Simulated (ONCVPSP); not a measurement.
# Building the ONCV potential for niobium (revPBE, scalar-relativistic).

niobium, optimised norm-conserving Vanderbilt (ONCV), made with ONCVPSP 4.0.1 (revPBE, scalar-relativistic). Core [Ar] 3d10, reference 4s2 4p6 4d4 5s1. Waves: 4s+5s: rc 1.55 bohr, ncon 5, nbas 8, qcut 10 1/bohr, 2 projectors; 4p: rc 1.65 bohr, ncon 3, nbas 8, qcut 9.2 1/bohr, 2 projectors, debl 2.6 Ha; 4d: rc 2.75 bohr, ncon 5, nbas 9, qcut 4.6 1/bohr, 2 projectors, debl 3.9 Ha. Local part: polynomial inside 1.15 bohr (lpopt 5, dvloc0 0 Ha). Core correction: polynomial model core, fcfact 0.4.

All-electron outer shells of the reference configuration (revPBE, scalar-relativistic, ld1.x):

```tsv
shell	level (eV)	outermost node (bohr)	outermost maximum (bohr)
3d	-196.22	–	0.34
4s	-58.35	0.53	1.04
4p	-34.48	0.54	1.12
5s	-3.90	1.41	3.08
4d	-2.99	0.55	1.49
```

Question: Does this generation succeed?

Answer: No. ONCVPSP 4.0.1 stopped with "ERROR pspot: first pseudo wave function has node, program will stop": the optimised pseudo-wave of the first projector has a node, so the radial equation cannot be inverted for a potential. It happened in the s channel.

Cost: the ONCVPSP run behind this lasted 0.17 s of wall time on one thread (processor not recorded).
